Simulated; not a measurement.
Consider the ligand exchange at the Si–I bond: `C[SiH](I)C=N` + NH₃ → `C[SiH](N)C=N` + HI.

Calculated with an electronic-structure code (gas phase, PBE0-D4/def2-TZVP geometries, no zero-point term in ΔE). CCSD(T)/CBS adds triple-zeta CCSD(T) − MP2 to the extrapolated MP2 energy (def2 sets, frozen cores). This one scheme is used for every species. Functionals use def2-TZVPP. B3LYP here is the variant with VWN-RPA as its local correlation; programs differ in this. Elements past krypton have def2 core potentials. For I outer-core shells are correlated without core-valence functions, which leaves a few kJ/mol of doubt a bond. Each species was taken in one conformer, which may not be the lowest.

Q: Is it downhill or uphill in electronic energy at CCSD(T)/CBS, and by how much? (Estimate.)

A: the program gave: Uphill: ΔE = +46.2 kJ/mol.

Q: What do these levels give: LDA (SPW92), PBE-D4, revPBE-D4, B3LYP-D4, r2SCANh-D4, BHLYP-D4, CAM-B3LYP-D4, ωB97X-V, PBE0, r2SCANh, MP2/def2-TZVPP, HF/CBS(def2)? (Best estimate.)

A: the program gave: LDA (SPW92) 33.4, PBE-D4 46.1, revPBE-D4 44.7, B3LYP-D4 39.5, r2SCANh-D4 42.7, BHLYP-D4 41.5, CAM-B3LYP-D4 32.1, ωB97X-V 39.0, PBE0 44.3, r2SCANh 42.2, MP2/def2-TZVPP 47.5, HF/CBS(def2) 37.1 kJ/mol.

Q: What do rigid-rotor, harmonic-oscillator terms from PBE0-D4/def2-TZVP frequencies (298.15 K, 1 bar) make of the CCSD(T)/CBS value? (Estimate.)

A: Computed: ΔZPE = -10.2 kJ/mol, ΔH = +35.7 kJ/mol, ΔS = -2 J/(mol·K), ΔG = +36.4 kJ/mol.

Largest T1 diagnostic among the species: 0.011.

The D4 term adds +3.9 kJ/mol with B3LYP and +2.2 kJ/mol with PBE0; it sums over pairs of atoms, weighted by their polarisabilities, and B3LYP, whose exchange is more repulsive, gets the larger term. Leaving LDA and LC-ωPBE aside and taking each functional with its dispersion term where it has one, the values, not all of them listed here, spread over 15.0 kJ/mol, from CAM-B3LYP-D4 to HSE06-D4. LDA lies −10.6 kJ/mol from PBE without D4. At CCSD(T), def2-SVP lies −9.5 kJ/mol from the extrapolated value and def2-TZVPP −8.2 kJ/mol.

Wall-clock times of runs on species here (2 to 13 atoms): revPBE-D4/def2-TZVPP single point (4 runs), 0.3 to 2 s each; PBE-D4/def2-TZVPP single point (4 runs), 0.4 to 2.5 s each; LC-wPBE/def2-TZVPP single point (3 runs), 0.75 to 2.9 s each; r2SCANh-D4/def2-TZVPP single point (4 runs), 0.65 to 5 s each; PBE0-D4/def2-TZVP relaxation (4 runs), 2 to 71 s each; CCSD(T)/def2-TZVPP single point (4 runs), 0.8 s to 3.3 min each. They ran on 2 to 4 threads of various AMD EPYC, Arm Neoverse and Intel Xeon processors (where recorded). Some hosts were shared, and the program was a development build.
